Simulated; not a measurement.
Calculated with an electronic-structure code (gas phase, PBE0-D4/def2-TZVP geometries, no zero-point term in ΔE). CCSD(T)/CBS adds triple-zeta CCSD(T) − MP2 to the extrapolated MP2 energy (def2 sets, frozen cores). This one scheme is used for every species. Functionals use def2-TZVPP. def2 core potentials past Kr. For In outer-core shells are correlated without core-valence functions, which leaves a few kJ/mol of doubt a bond. Each species was taken in one conformer, which may not be the lowest.

Reaction (ligand exchange at the Al–C bond): `[AlH2][CH2][InH2]` + `N=CS` → `[AlH2]/[N]=C\S` + `[CH3][InH2]`

`[AlH2][CH2][InH2]`:

Cartesian coordinates in Å:
```
Al -1.419 0.917 -0.420
C 0.446 0.429 -0.489
In 1.036 -1.215 0.777
H -2.465 0.217 -1.392
H -1.929 1.971 0.656
H 1.068 1.271 -0.167
H 0.719 0.119 -1.503
H 0.989 -2.821 0.146
H 1.555 -0.888 2.391
```

`N=CS`:

```xyz
6

N     0.059   -0.960    0.489
C    -0.133    0.265    0.257
S     0.172    1.009   -1.295
H    -0.181   -1.187    1.453
H    -0.505    1.000    0.979
H     0.589   -0.126   -1.883
```

`[AlH2]/[N]=C\S`:

Cartesian coordinates in Å:
```
Al -0.765 0.578 1.756
N -0.210 0.233 0.133
C 0.224 -0.071 -0.985
S 1.353 -1.411 -1.258
H 0.075 1.608 2.610
H -2.085 -0.139 2.243
H -0.043 0.455 -1.912
H 1.451 -1.254 -2.588
```

`[CH3][InH2]`:

```xyz
7

C    -0.273   -0.970   -0.050
In    0.293    1.105    0.042
H    -0.582   -1.257   -1.055
H     0.582   -1.588    0.236
H    -1.082   -1.181    0.652
H     0.677    1.983   -1.398
H     0.384    1.909    1.573
```

(1) Is it downhill or uphill in electronic energy at CCSD(T)/CBS, and by how much? (Estimate.)

(2) What do these levels give: ωB97X-V, ωB97M-V, PBE, PBE0, CCSD/def2-TZVPP, CCSD/CBS(def2)? (Best estimate.)

Largest T1 diagnostic among the species: 0.015.

## Answers

(1) The calculation gave: Downhill: ΔE = -65.5 kJ/mol.

(2) The calculation gave: ωB97X-V -69.5, ωB97M-V -69.7, PBE -70.9, PBE0 -68.8, CCSD/def2-TZVPP -68.3, CCSD/CBS(def2) -66.7 kJ/mol.

In def2-TZVPP, CCSD(T) changes the Hartree–Fock value by +11.9 kJ/mol (the triples alone add +1.1 kJ/mol) and MP2 changes it by +9.4 kJ/mol.

Wall-clock times of runs on species here (6 to 9 atoms): PBE0-D4/def2-TZVPP single point (4 runs), 1.2 to 3.2 s each on 2 threads; wB97X-V/def2-TZVPP single point (4 runs), 3.3 to 9.5 s each on 2 threads; B97M-V/def2-TZVPP single point (3 runs), 7.5 to 11 s each on 2 threads; PBE0-D4/def2-TZVP relaxation (4 runs), 12 to 50 s each on 2 threads; CCSD(T)/def2-TZVPP single point (4 runs), 2.6 to 56 s each on 2 threads, plus one NVIDIA H100 GPU for one of the runs; PBE0-D4/def2-TZVP vibrational analysis (3 runs), 88 s to 1.8 min each on 2 threads. They ran on AMD EPYC 7R13 or Arm Neoverse V1 (where recorded). Some hosts and some GPUs were shared with other jobs. The program was a development build.
